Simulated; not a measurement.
The same molecule with X = F, Cl, Br, I. PBE0-D4/def2-TZVP geometries, multiplicity 1. Each molecule was computed in one conformer, which needn't be the lowest.

Elements past krypton have def2 core potentials. Scalar relativity is left out up to krypton.

```
 X  molecule  mean X–C bond length / Å  HOMO energy (PBE/def2-TZVPP) / eV  size of the dipole moment (PBE/def2-TZVPP) / D  size of the dipole moment (B3LYP/def2-TZVPP) / D
 F    `CCCF`                     1.387                              -7.60                                            1.69                                              1.81
Cl   `CCCCl`                     1.790                              -6.84                                            1.96                                              2.02
Br   `CCCBr`                     1.953                              -6.49                                            2.08                                              2.14
```

(1) Give the row for X = I, `CCCI`. (Estimate.)

Results:

(1) Computed: 
```
X  molecule  mean X–C bond length / Å  HOMO energy (PBE/def2-TZVPP) / eV  size of the dipole moment (PBE/def2-TZVPP) / D  size of the dipole moment (B3LYP/def2-TZVPP) / D
I    `CCCI`                     2.153                              -6.01                                            2.03                                              2.05
```

From F to I the mean X–C bond length rises at each step, by 0.766 Å in all; the HOMO energy (PBE/def2-TZVPP) rises at each step, by 1.59 eV in all. Bonds lengthen as the atom grows down the group. Dipoles are sizes alone, and their direction can turn along the series.

B3LYP here is the variant with VWN-RPA as its local correlation; programs differ in this.

Spin–orbit coupling is left out; it splits and shifts lone-pair levels of the heavy atoms by tenths of an eV.

Wall-clock times of runs on species here (11 atoms): PBE0-D4/def2-TZVPP single point (4 runs), 1.7 to 4.2 s each; PBE0-D4/def2-TZVP relaxation (4 runs), 10 to 25 s each; PBE0-D4/def2-TZVP vibrational analysis (2 runs), 71 s to 3.3 min each. They ran on 2 to 4 threads of various Arm Neoverse and Intel Xeon processors. The hosts were shared, and the program was a development build.
